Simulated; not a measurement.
Consider the substitution at a C–F bond: `FC(F)[SiH3]` + HBr → `FC([SiH3])Br` + H–F.

Calculated with an electronic-structure code (gas phase, PBE0-D4/def2-TZVP geometries, no zero-point term in ΔE). CBS: MP2 limit from def2 TZ/QZ plus the TZ coupled-cluster correction, frozen cores. This one scheme is used for every species. For Br outer-core shells are correlated without core-valence functions, which leaves a few kJ/mol of doubt a bond. Scalar relativity is left out up to krypton.

```json
{"species": "`FC(F)[SiH3]`", "CCSD(T)/CBS(def2) energy (Eh)": "-529.09339"}
{"species": "HBr", "CCSD(T)/CBS(def2) energy (Eh)": "-2573.91920"}
{"species": "`FC([SiH3])Br`", "CCSD(T)/CBS(def2) energy (Eh)": "-3002.62409"}
{"species": "H–F", "CCSD(T)/CBS(def2) energy (Eh)": "-100.39570"}
```

(1) Work out ΔE.

Largest T1 diagnostic among the species: 0.012.

## Answers

(1) ΔE = (-3002.62409) + (-100.39570) − (-529.09339) − (-2573.91920) = -0.00720 Eh = -0.20 eV.

In def2-TZVPP, CCSD(T) changes the Hartree–Fock value by −0.26 eV (the triples alone add −0.04 eV) and MP2 changes it by −0.38 eV. The D4 term adds −0.08 eV with B3LYP and −0.04 eV with PBE0; it sums over pairs of atoms, weighted by their polarisabilities, and B3LYP, whose exchange is more repulsive, gets the larger term.

B3LYP here is the variant with VWN-RPA as its local correlation; programs differ in this.

Wall-clock times of runs on species here (2 to 8 atoms): PBE0-D4/def2-TZVPP single point (4 runs), 0.15 to 2.6 s each; CCSD(T)/def2-TZVPP single point (4 runs), 0.25 to 94 s each. They ran on 2 to 4 threads of various AMD EPYC and Arm Neoverse processors (where recorded). Some hosts were shared, and the program was a development build.
